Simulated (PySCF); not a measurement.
Compound: AsSb3SeSeSe nortricyclane, AsSb3Se3.
Z-matrix (Å and degrees, PBE0-D3(BJ)/def2-SVP geometry), rows numbered from 1:
```
As
Se  1  2.3616
Sb  2  2.5487  1  105.55
Sb  3  2.8616  2   99.24  1    30.16
Se  1  2.3607  2  102.41  3   -52.21
Sb  3  2.8619  2   99.02  1   -30.76
Se  1  2.3641  2  101.76  3    53.19
```

The closed-shell ground state was solved at several levels (PySCF, density fitting, gas phase). Atoms past krypton carry effective core potentials; spin–orbit coupling is left out.

| level | basis functions | HOMO (eV) | LUMO (eV) | gap (eV) | dipole (D) |
| --- | --- | --- | --- | --- | --- |
| wB97X-D/def2-SVPD | 257 | -8.07 | -1.04 | 7.03 | 2.68 |
| wB97X-D/pcSseg-1 (def2-TZVP on Sb) | 314 | -8.07 | -0.97 | 7.10 | 2.94 |

Problem. What might PBE0/pcSseg-1 (def2-TZVP on Sb) (314 basis functions) give for the same quantities?

Solution. HOMO -6.54 eV, LUMO -2.58 eV, gap 3.96 eV, dipole 2.72 D.

Problem. Over all these levels, which gives the widest orbital gap and which the narrowest?

Solution. wB97X-D/pcSseg-1 (def2-TZVP on Sb) (range-separated hybrid) has the widest, 7.10 eV, and PBE0/pcSseg-1 (def2-TZVP on Sb) (global hybrid, 25 % exact exchange) the narrowest, 3.96 eV. The two share the basis. From the narrowest to the widest the HOMO moves by -1.53 eV and the LUMO by +1.61 eV.

Problem. How far do the dipole and the HOMO energy spread over the levels?

Solution. The dipole runs from 2.68 to 2.94 D (mean 2.78 D) and the HOMO from -8.07 to -6.54 eV.

One conformer stands for the species.

Wall times with 7 atoms in the input: PBE0/pcSseg-1 Sb:def2-TZVP NMR shielding, 7.5 min; wB97X-D/pcSseg-1 Sb:def2-TZVP NMR shielding, 8.5 min; TDDFT wB97X-D/def2-SVPD, 20 min. They ran on one thread of AMD EPYC. The times give a sense of scale, and aren't a controlled comparison. The hosts were shared with other jobs.
